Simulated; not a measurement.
Saddle point of CH$_{6}$F$_{2}$OSi, singlet (SiH₂OF₂ ([OH][SiH]([F])[F]) + CH₄ → CH₄F₂Si ([CH3][SiH]([F])[F]) + H₂O; bonds formed: Si1–C7, O2–H6; bonds broken: Si1–O2, H6–C7), PBE0-D4/def2-TZVP structure:

```xyz
11
angstrom
Si 0.1446 0.4788 -0.8243
O 0.6336 1.2684 0.7641
F -0.4603 -0.5504 -1.9242
F -0.9637 1.6193 -1.0528
H 1.4914 0.6141 -1.3967
H 0.1475 0.0979 0.9277
C -0.2132 -1.1167 0.5401
H 0.0949 2.0289 1.0054
H -1.2440 -1.3464 0.2782
H 0.4698 -1.8175 0.0602
H -0.1007 -1.2764 1.6225
```

Energies are electronic, without zero-point energy. Barriers and step energies count from the start structure reached by relaxing down the imaginary mode; all methods use the PBE0-D4 structures, on which another method's saddle can fall below an end. Computed with an electronic-structure code (basis: def2-TZVPP, with def2-QZVPP for the basis limit); correlated methods freeze the cores. B3LYP uses VWN-RPA correlation. Extrapolation: Hartree–Fock as exp(−7.88 √X), correlation as X^−2.97.

```tsv
method	barrier (kcal/mol)	step energy (kcal/mol)
SPW92	49.49	20.60
PBE-D4	60.37	21.63
BLYP-D4	68.08	23.82
r2SCAN-D4	64.60	24.11
B97M-V	?	24.51
PBE0-D4	64.91	22.48
B3LYP-D4	70.94	24.43
r2SCAN0-D4	67.55	24.33
BHLYP-D4	76.35	25.56
CAM-B3LYP-D4	70.88	24.87
wB97X-V	?	23.63
wB97M-V	67.92	23.38
B2PLYP	?	25.29
PBE-QIDH	68.55	23.94
RPA on PBE	71.49	24.31
HF	92.23	28.95
MP2	69.88	24.77
CCSD	74.76	24.95
CCSD(T)	71.54	24.45
```

(1) Fill in the withheld barriers. (An estimate is asked for; the value comes from the calculation.)

The T1 diagnostic stays at or below 0.012.

Answers

(1) By the calculation: B2PLYP 72.13; B97M-V 70.03; wB97X-V 69.15 kcal/mol. Each is the energy of the saddle less that of the start structure, by the same method.

For comparison, the barrier by CCSD(T) at an estimated basis limit (MP2 extrapolated from triple and quadruple zeta, plus CCSD(T) − MP2 in triple zeta) is 70.76 kcal/mol.

Labels in which every atom is bracketed show which atoms are joined, not bond orders.

For scale, one of the runs: CCSD(T)/def2-TZVPP, 250 basis functions, launched by `dft run in.yaml --threads 8 --pin off --events-out ev --progress --plain --max-ram 19148MiB`. Hardware: 8 CPU threads of an Intel Xeon 6975P-C, shared host. Wall time 22 s; peak host memory 6 GiB.
